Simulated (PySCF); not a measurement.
Isomers or forms in the set C2B10H12. Gas-phase values, no solvent. Each species was relaxed from one start; no search for lower structures was made at this level.

Computed with PySCF with PBE-D3(BJ)/def2-SVP // B3LYP-D3(BJ)/def2-SVP. Excitations are Tamm–Dancoff values on a coarser integration grid. The basis has no diffuse functions, so Rydberg states are missing or too high.

| species | LUMO (eV) | S1 excitation (TDA) (eV) | HOMO (eV) |
|---|---|---|---|
| ortho-carborane | -1.21 | 6.61 | -7.75 |
| meta-carborane | -1.06 | 6.88 | -7.80 |
| para-carborane | -1.01 | 6.96 | -7.86 |
